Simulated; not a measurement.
Trial structure: Al(Me)2(OSiH3) (intended: SMILES [CH3][Al]([CH3])[O][SiH3]), bond C2-H3 stretched by 1.4 A.

```xyz
14

Al     0.0183     0.5390     0.2658
C      1.5363     1.6954    -0.3072
H      3.7519     0.6432     0.1501
H      1.5295     2.6571     0.2104
H      1.5131     1.9003    -1.3818
C     -1.2240     0.8302     1.7970
H     -1.8726    -0.0392     1.9437
H     -1.8765     1.6945     1.6513
H     -0.6949     1.0064     2.7362
O     -0.2589    -0.8602    -0.6378
Si    -0.5476    -2.2394    -1.4460
H     -1.7631    -2.8324    -0.8811
H      0.6165    -3.1056    -1.2453
H     -0.7279    -1.8888    -2.8549
```
Charge 0, spin multiplicity 1.

Q: Describe the outcome of relaxing it with PBE0/def2-TZVP, restricted.

A: After 26 energy evaluations the energy has fallen by 496.8 kJ/mol and the intended bonds are there. Against the start: Newly counted as bonds: C2–H3 (2.50 → 1.10 Å). The end point (C1): very flat minimum (lowest mode 13 cm⁻¹; its symmetry is not resolved).

Final geometry:
Distances (Å): Al1–C2 1.947, Al1–C6 1.948, Al1–O10 1.694, C2–H3 1.095, C2–H4 1.093, C2–H5 1.094, C6–H7 1.092, C6–H8 1.096, C6–H9 1.095, O10–Si11 1.618, Si11–H12 1.490, Si11–H13 1.489, Si11–H14 1.489; angles (°): C2–Al1–C6 124.5, C2–Al1–O10 117.0, C6–Al1–O10 118.5, Al1–C2–H3 110.7, Al1–C2–H4 112.7, Al1–C2–H5 111.2, H3–C2–H4 107.5, H3–C2–H5 106.4, H4–C2–H5 108.0, Al1–C6–H7 112.7, Al1–C6–H8 110.7, Al1–C6–H9 111.3, H7–C6–H8 107.5, H7–C6–H9 108.1, H8–C6–H9 106.3, Al1–O10–Si11 173.8, O10–Si11–H12 111.0, O10–Si11–H13 110.4, O10–Si11–H14 110.4, H12–Si11–H13 108.3, H12–Si11–H14 108.2, H13–Si11–H14 108.5.

Bonds are judged by distance (1.2 times the sum of covalent radii, 1.32 for bridging hydrogen, 1.5 where pieces are held stiffly; atoms across a flat four-ring of two O, N, S or halogen bridges, and doubly bridged s-block atoms, are not joined).
